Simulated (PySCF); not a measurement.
Isomers of C7H3F3O2, mass 176.009 u with the commonest isotopes. Method: PBE0-D3(BJ)/def2-SVP geometry optimisation, gas phase (PySCF). One conformer each, none proved a minimum here; rigid rotors.

Question: Order these by rotational constant A, smallest first.
A. `O=C1C=CC=C(C(F)(F)F)C1=O`
B. `[O:1]=[c:2]1[cH:3][c:4]([C:5]([F:6])=[C:7]([F:8])[F:9])[cH:10][cH:11][o:12]1` with C3–C4–C5–F6 -1°
C. `O=C1C=CC(=O)C(C(F)(F)F)=C1`

Answer: C (1584 MHz), A (1741 MHz), B (2118 MHz).

Question: Order these by dipole moment, smallest first.
A. `O=C1C=CC=C(C(F)(F)F)C1=O`
B. `O=C1C=CC(=O)C(C(F)(F)F)=C1`
C. `[O:1]=[c:2]1[cH:3][c:4]([C:5]([F:6])=[C:7]([F:8])[F:9])[cH:10][cH:11][o:12]1` with C3–C4–C5–F6 -1°

Answer: B (2.16 D), C (4.51 D), A (5.52 D).

Question: Order these by rotational constant B, smallest first.
A. `O=C1C=CC=C(C(F)(F)F)C1=O`
B. `O=C1C=CC(=O)C(C(F)(F)F)=C1`
C. `[O:1]=[c:2]1[cH:3][c:4]([C:5]([F:6])=[C:7]([F:8])[F:9])[cH:10][cH:11][o:12]1` with C3–C4–C5–F6 -1°

Answer: C (542.1 MHz), A (722.1 MHz), B (737.8 MHz).

```
                    SMILES  point group  Ia (u·Å²)  Ib (u·Å²)  Ic (u·Å²)      κ  μa (D)  μb (D)  μc (D)
O=C1C=CC(=O)C(C(F)(F)F)=C1            –     318.96     684.95     915.57  -0.64    2.11    0.48    0.05
    O=c1cc(C(F)=C(F)F)cco1      near Cs     238.66     932.32    1170.78  -0.87    3.38    2.98    0.07
  O=C1C=CC=C(C(F)(F)F)C1=O            –     290.34     699.91     902.12  -0.73    0.94    5.44    0.01
```

Timing: 3 timed runs behind this (PBE0-D3(BJ)/def2-SVP geometry optimisation; inputs of 15 atoms) took 4 to 4.9 min of wall time each, on one thread of Arm Neoverse V1 (where recorded). Some hosts were shared with other jobs, which can slow a run.
